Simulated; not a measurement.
Q: Pu13+, 81 electrons, occupied as [Xe] 4f14 5d(3/2: 3, 5/2: 6) 6s2 6p(1/2: 2, 3/2: 0) (not the ground configuration). Calculated with a radial shooting solver on a logarithmic mesh with Libxc functionals: Dirac Kohn-Sham, PBE, spin-unpolarised, spherical densities, finite nucleus; Fermi nuclear charge, rms radius 5.8948 fm. Some entries of the table are withheld. Estimate them.

| orbital | occ. | eigenvalue (hartree) | <1/r> (bohr^-1) |
|---|---|---|---|
| 1s1/2 | 2 | (1) | 127.3 |
| 2s1/2 | 2 | -851.9566 | 32.34 |
| 2p1/2 | 2 | -823.4046 | 32.34 |
| 2p3/2 | 4 | -666.8319 | 23.36 |
| 3s1/2 | 2 | -222.9745 | 11.75 |
| 3p1/2 | 2 | (2) | 11.66 |
| 3p3/2 | 4 | (3) | 9.288 |
| 3d3/2 | 4 | -152.3278 | 9.192 |
| 3d5/2 | 6 | -145.0521 | 8.723 |
| 4s1/2 | 2 | -63.78942 | 5.044 |
| 4p1/2 | 2 | -57.74883 | 4.938 |
| 4p3/2 | 4 | -48.16289 | 4.122 |
| 4d3/2 | 4 | -38.49463 | 3.945 |
| 4d5/2 | 6 | -36.74027 | 3.781 |
| 4f5/2 | 6 | (4) | (5) |
| 4f7/2 | 8 | (6) | (7) |
| 5s1/2 | 2 | -20.59748 | 2.280 |
| 5p1/2 | 2 | -18.17537 | 2.177 |
| 5p3/2 | 4 | -15.74877 | 1.883 |
| 5d3/2 | 3 | (8) | 1.693 |
| 5d5/2 | 6 | (9) | 1.636 |
| 6s1/2 | 2 | -8.80392 | 1.123 |
| 6p1/2 | 2 | -7.89377 | (10) |
| 6p3/2 | 0 | -7.19548 | (11) |

A: 
(1) 1s1/2 eigenvalue (hartree): -4487.196
(2) 3p1/2 eigenvalue (hartree): -209.7558
(3) 3p3/2 eigenvalue (hartree): -173.4690
(4) 4f5/2 eigenvalue (hartree): -24.03199
(5) 4f5/2 <1/r> (bohr^-1): 3.526
(6) 4f7/2 eigenvalue (hartree): -23.56432
(7) 4f7/2 <1/r> (bohr^-1): 3.464
(8) 5d3/2 eigenvalue (hartree): -12.10790
(9) 5d5/2 eigenvalue (hartree): -11.72047
(10) 6p1/2 <1/r> (bohr^-1): 1.057
(11) 6p3/2 <1/r> (bohr^-1): 0.9492

Time and hardware: the run behind this took 0.13 s (wall time) on one thread (processor not recorded).
